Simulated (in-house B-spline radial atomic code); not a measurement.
Orbital energies and mean radii along the 51-electron series, configuration [Kr] 4d10 4f5. The effective charge is n√(-2ε), a non-relativistic measure. Computed with an all-electron radial atomic-structure program (B-spline basis): Dirac-Hartree-Fock, average of the configuration, finite nuclei.

For ions that NIST doesn't list, the configuration is carried over from the isoelectronic series.

| ion | Z | energy of 4s1/2 (Eh) | mean radius of 4s1/2 (bohr) | energy of 4f7/2 (Eh) | mean radius of 4f7/2 (bohr) | effective charge of 4s1/2 |
| --- | --- | --- | --- | --- | --- | --- |
| Db54+ | 105 | -175.44 | 0.24745 | -114.97 | 0.25156 | 74.928 |
| Sg55+ | 106 | -181.38 | 0.24348 | -118.86 | 0.24798 | 76.184 |
| Bh56+ | 107 | -187.45 | 0.23959 | -122.82 | 0.24451 | 77.448 |
| Hs57+ | 108 | -193.66 | 0.23577 | -126.84 | 0.24113 | 78.722 |
| Mt58+ | 109 | -200.01 | 0.23203 | -130.92 | 0.23785 | 80.002 |
| Ds59+ | 110 | -206.51 | 0.22835 | -135.06 | 0.23466 | 81.291 |
| Rg60+ | 111 | -213.17 | 0.22473 | -139.26 | 0.23156 | 82.591 |
| Cn61+ | 112 | -219.98 | 0.22118 | -143.53 | 0.22854 | 83.9 |
| Fl63+ | 114 | -234.08 | 0.21425 | -152.24 | 0.22274 | 86.549 |
| Mc64+ | 115 | -241.39 | 0.21086 | -156.69 | 0.21995 | 87.89 |
| Lv65+ | 116 | -248.88 | 0.20753 | -161.2 | 0.21724 | 89.241 |
| Ts66+ | 117 | -256.54 | 0.20425 | -165.77 | 0.21459 | 90.605 |
| Og67+ | 118 | -264.39 | 0.20101 | -170.4 | 0.21201 | 91.982 |

How does the screening of 4s1/2 change?

Z less the effective charge goes from 30.07 at Z = 105 to 26.02 at Z = 118.

Time and hardware: 13 timed runs behind this took 0.7 to 0.95 s of wall time each (median 0.85 s), on one thread (processor not recorded).
